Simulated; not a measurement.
`N[SiH](S)Cl`. Total charge 0; spin multiplicity 1.

Cartesian coordinates in Å:
```
N -0.096 -0.289 -1.387
Si 0.363 0.119 0.192
S -1.294 1.160 1.014
Cl 0.805 -1.462 1.452
H 0.598 -0.497 -2.087
H -0.975 -0.743 -1.574
H 1.614 0.899 0.109
H -1.015 0.812 2.280
```

(1) List the harmonic frequencies (cm⁻¹, unscaled) at PBE0-D4/def2-TZVP. (Best estimate.)

(2) Is this a minimum?

(3) Give the ideal-gas thermochemistry at 298.15 K and 1 bar (rigid rotor, harmonic oscillator; point group C1, symmetry number 1).

(4) Rotational constants (cm⁻¹)?

## Answers

(1) Computed: 164, 196, 218, 263, 317, 401, 487, 553, 708, 757, 833, 901, 920, 1576, 2262, 2721, 3605, 3704.

(2) Yes, all 18 modes are real.

(3) Zero-point energy 123.1 kJ/mol; H(298) − E = 142.8 kJ/mol; entropy 335.7 J/(mol·K), of which translation 167.9, rotation 114.2, vibration 53.6; G(298) − E = 42.7 kJ/mol.

(4) 0.1442, 0.08087, 0.05623.

Wall times of runs on this molecule (8 atoms): PBE0-D4/def2-TZVP relaxation, 39 s; PBE0-D4/def2-TZVP vibrational analysis, 2 min. They ran on 2 threads of Arm Neoverse V2. The hosts were shared, and the program was a development build.
